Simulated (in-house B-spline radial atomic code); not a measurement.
Whole-atom quantities along the 87-electron series, configuration 1s2 2s2 2p6 3s2 3p6 3d10 4s2 4p6 4d10 4f14 5s2 5p6 5d10 5f5/2(6) 5f7/2(1) 6s2. Breit and QED terms are first order and not part of the total energy; the density at the nucleus is averaged over the nuclear charge. Computed with an all-electron radial atomic-structure program (B-spline basis): Dirac-Hartree-Fock, jj configuration that fills j = l - 1/2 first, finite nuclei.

For ions that NIST doesn't list, the configuration is carried over from the isoelectronic series.

```csv
ion,Z,E/Z² (Eh),Σ<r²> (bohr²),n(0)/Z³ (bohr⁻³),Lamb diamagnetic shielding (ppm),repulsion over attraction,Breit energy (eV),vacuum polarisation (eV)
No15+,102,-3.5249,19.933,11.663,16801.8,0.12392,1457.9,-410.38
Lr16+,103,-3.5468,18.977,12.266,17119.8,0.12255,1512.8,-437.4
Rf17+,104,-3.5689,18.098,12.973,17445.8,0.12116,1569.55,-466.59
Db18+,105,-3.5912,17.285,13.73,17779.3,0.11976,1628.18,-497.86
Sg19+,106,-3.6137,16.533,14.542,18120.9,0.11834,1688.75,-531.39
Bh20+,107,-3.6364,15.833,15.412,18471,0.11692,1751.34,-567.34
Hs21+,108,-3.6594,15.181,16.376,18830.5,0.11549,1816.06,-606.09
Mt22+,109,?,?,?,?,?,?,?
Ds23+,110,-3.7061,13.999,18.265,19574.9,0.11262,1951.9,-690.92
Rg24+,111,-3.7299,13.463,19.428,19964.4,0.11116,2023.46,-738.78
Cn25+,112,-3.7541,12.958,20.62,20364.4,0.1097,2097.45,-789.89
Fl27+,114,?,?,?,?,?,?,?
Mc28+,115,?,?,?,?,?,?,?
Lv29+,116,-3.8544,11.206,26.447,22094,0.10376,2420.89,-1037.28
Ts30+,117,-3.8806,10.825,28.225,22563.4,0.10225,2509.34,-1111.9
Og31+,118,-3.9072,10.462,30.145,23049.4,0.10073,2601.14,-1192.51
```

Problem. Fill in the row of Mt22+.

Solution. E/Z² (Eh): -3.6826; Σ<r²> (bohr²): 14.571; n(0)/Z³ (bohr⁻³): 17.265; Lamb diamagnetic shielding (ppm): 19197.4; repulsion over attraction: 0.11406; Breit energy (eV): 1882.82; vacuum polarisation (eV): -646.88.

Problem. Fill in the row of Fl27+.

Solution. E/Z² (Eh): -3.8034; Σ<r²> (bohr²): 12.033; n(0)/Z³ (bohr⁻³): 23.296; Lamb diamagnetic shielding (ppm): 21201.5; repulsion over attraction: 0.10675; Breit energy (eV): 2253.4; vacuum polarisation (eV): -904.21.

Problem. Fill in the row of Mc28+.

Solution. E/Z² (Eh): -3.8287; Σ<r²> (bohr²): 11.608; n(0)/Z³ (bohr⁻³): 24.852; Lamb diamagnetic shielding (ppm): 21641.1; repulsion over attraction: 0.10526; Breit energy (eV): 2335.69; vacuum polarisation (eV): -968.51.

Problem. With what power of Z does the column «vacuum polarisation (eV)» change over this range?

Solution. A fit of the logarithm of its size against log Z from Z = 102 to 118 has slope 7.32.

Cost: 16 timed runs behind this took 0.94 to 1.6 s of wall time each (median 1.2 s), on one thread (processor not recorded).
